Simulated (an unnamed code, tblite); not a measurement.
Spin states of Co(NCS)2(py)2 (C12H10CoN4S2), formally d⁷, each relaxed with PBE-D4/def2-SVP in the unnamed code. Electronic energies in the gas phase.

The xTB rows come from tblite. Correlated methods freeze 31 core orbitals; core or outer-core shells of Co are correlated, in sets that lack core-valence functions. The rows differ in basis, and correlated rows in double-zeta sets carry the largest basis error. Single mean-field runs in def2-TZVP are fitted with def2-universal-jkfit.

Doublet geometry (C2 within 0.1 Å):

```xyz
29

Co   -0.2981    1.0616   -0.7680
N     0.9295    2.2640   -0.1055
C     1.9094    2.6724    0.4686
S     3.1995    3.2711    1.2206
N    -1.6578    0.3292   -1.7712
C    -2.5318   -0.4414   -2.0864
S    -3.7041   -1.4386   -2.5540
N    -1.2053    0.7832    0.9184
C    -1.3137    1.7780    1.8334
C    -1.9922    1.6027    3.0430
C    -2.5754    0.3598    3.3288
C    -2.4573   -0.6669    2.3802
C    -1.7734   -0.4194    1.1876
H    -0.8214    2.7260    1.5720
H    -2.0541    2.4420    3.7503
H    -3.1125    0.1932    4.2746
H    -2.8984   -1.6596    2.5501
H    -1.6797   -1.1890    0.4088
N     1.0452   -0.2119   -1.3311
C     1.0265   -0.7548   -2.5735
C     2.0047   -1.6555   -3.0045
C     3.0380   -2.0176   -2.1280
C     3.0518   -1.4540   -0.8435
C     2.0467   -0.5542   -0.4816
H     0.1840   -0.4572   -3.2147
H     1.9455   -2.0656   -4.0226
H     3.8198   -2.7260   -2.4404
H     3.8400   -1.6992   -0.1172
H     2.0348   -0.0724    0.5059
```

Quartet geometry:

```xyz
29

Co   -0.797    0.955   -0.486
N    -0.148    1.713   -2.079
C     0.207    2.262   -3.093
S     0.709    2.972   -4.444
N    -2.319    1.249    0.579
C    -3.312    1.488    1.220
S    -4.627    1.780    2.096
N     0.736    1.206    0.810
C     1.981    1.481    0.357
C     3.060    1.688    1.222
C     2.846    1.610    2.607
C     1.552    1.333    3.073
C     0.524    1.139    2.145
H     2.088    1.548   -0.737
H     4.053    1.913    0.807
H     3.675    1.770    3.312
H     1.331    1.272    4.149
H    -0.513    0.936    2.456
N    -0.896   -1.020   -0.911
C    -1.687   -1.841   -0.182
C    -1.801   -3.206   -0.462
C    -1.074   -3.744   -1.534
C    -0.262   -2.887   -2.293
C    -0.200   -1.533   -1.952
H    -2.248   -1.363    0.637
H    -2.460   -3.834    0.156
H    -1.145   -4.814   -1.781
H     0.320   -3.258   -3.150
H     0.407   -0.813   -2.523
```

Run but left out: HF/STO-3G, HF/def2-SVP, HF/def2-TZVP, PBE0-D4/def2-TZVP, r2SCAN0-D4/def2-TZVP, PBE-QIDH/def2-TZVP, MP2/def2-SVP (doublet: ⟨S²⟩ 1.11 to 4.12, where a pure state has 0.75).

Only these spin states were relaxed.

| level | quartet − doublet (kJ/mol) | lowest of these | remarks |
| --- | --- | --- | --- |
| GFN1-xTB | 76.3 | doublet | – |
| GFN2-xTB | 76.1 | doublet | – |
| PBE-D4/def2-TZVP | -31.8 | quartet | – |
| r2SCAN-D4/def2-TZVP | -61.3 | quartet | spin-contaminated (⟨S²⟩ 1.03) (doublet) |
| RPA@PBE/def2-SVP | -86.2 | quartet | – |

```tsv
state	donor atoms	mean metal–ligand distance (Å)	range (Å)	Mulliken spin on the metal (PBE0)
doublet	4	1.888	1.84–1.94	1.00
quartet	4	1.951	1.88–2.02	2.75
```

⟨S²⟩ at PBE0-D4/def2-TZVP: doublet 1.11 (pure 0.75).

The xTB methods have no term that favours high spin, so they put low spin too low.

Time and hardware: 12 timed runs behind this (inputs of 29 atoms), on 1 to 2 threads of AMD EPYC 7R13, plus one NVIDIA H100 GPU for 8 of the runs. Of these: r2SCAN-D4/def2-TZVP single point in the unnamed code (2 runs), 12 to 19 s each on one NVIDIA H100 GPU, with 2 threads; PBE-D4/def2-TZVP single point in the unnamed code (2 runs), 14 to 18 s each on one NVIDIA H100 GPU, with 2 threads; PBE-D4/def2-SVP relaxation in the unnamed code (2 runs), 3.4 to 3.5 min each on one NVIDIA H100 GPU, with 2 threads. The times give a sense of scale, and aren't a controlled comparison. The hosts and some GPUs were shared, so the times are rough. The unnamed code was a development build.
